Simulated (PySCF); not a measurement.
NICS in one family of compounds.

Probes without a nucleus sit at each ring's centroid and 1 Å off its mean plane on both sides; NICS is minus the shielding there, NICSzz its component along the normal. Level: GIAO PBE0/pcSseg-1 (PySCF, non-relativistic, gas phase) on the GFN2-xTB geometries, one conformer each. Atom numbers follow the mapped SMILES.

Problem. Order these rings by mean NICS(1)zz, lowest (most negative) first (ppm).
A. ring C4–C5–C6–C7–O8 in `[CH:1]1=[CH:2][C@H:3]([c:4]2[cH:5][cH:6][cH:7][o:8]2)[SiH2:9][SiH2:10]1`
B. ring C4–C5–C6 in `[CH:1]1=[CH:2][C@H:3]([CH:4]2[CH2:5][CH2:6]2)[SiH2:7][SiH2:8]1`
C. ring C4–C5–C6–Si7–Si8 in `[CH3:1][CH:2]([CH3:3])[C@@H:4]1[CH:5]=[CH:6][SiH2:7][SiH2:8]1`
D. ring C4–C5–C6–Si7–Si8 in `[CH3:1][CH2:2][O:3][C@H:4]1[CH:5]=[CH:6][SiH2:7][SiH2:8]1`
E. ring N4–C5–C6–C7–C8 in `[CH:1]1=[CH:2][C@H:3]([n:4]2[cH:5][cH:6][cH:7][cH:8]2)[SiH2:9][SiH2:10]1`

Solution. E (-29.2), A (-24.3), B (-21.3), C (-2.7), D (-0.9).

```tsv
SMILES	ring	NICS(0)	NICS(1)	NICS(1)zz	HOMA	rms pucker (Å)	ring atoms with four or more neighbours
C1=C[C@H](n2cccc2)[SiH2][SiH2]1	5-membered ring with N; formal bonds all aromatic	-13.7	-10.9	-29.2	0.93	0.00	0
C1=C[C@H](c2ccco2)[SiH2][SiH2]1	5-membered ring with O; formal bonds all aromatic	-11.6	-9.9	-24.3	0.41	0.00	0
C1=C[C@H](C2CC2)[SiH2][SiH2]1	3-membered carbocycle; formal bonds all single	-43.1	-8.4	-21.3	–	0.00	3
CC(C)[C@@H]1C=C[SiH2][SiH2]1	5-membered ring with 2 Si; formal bonds 1 double, 4 single	-2.5	-3.5	-2.7	–	0.07	3
CCO[C@H]1C=C[SiH2][SiH2]1	5-membered ring with 2 Si; formal bonds 1 double, 4 single	-2.3	-3.5	-0.9	–	0.08	3
```

NICS(0) gives another order. The isotropic NICS(1) ties some rings at the printed digit and otherwise keeps the order. HOMA uses Krygowski's 1993 parameters; it is left out where a ring has a four-coordinate atom, a triple bond, no multiple bond or a kind of bond without parameters. NICS(1) and NICS(1)zz are means over the two faces.

Cost: 5 timed runs behind this (PBE0/pcSseg-1 NMR shielding; inputs of 20 to 22 atoms) took 49 to 65 s of wall time each (median 57 s), on one thread of Arm Neoverse V1 or Arm Neoverse V2. The hosts were shared with other jobs.
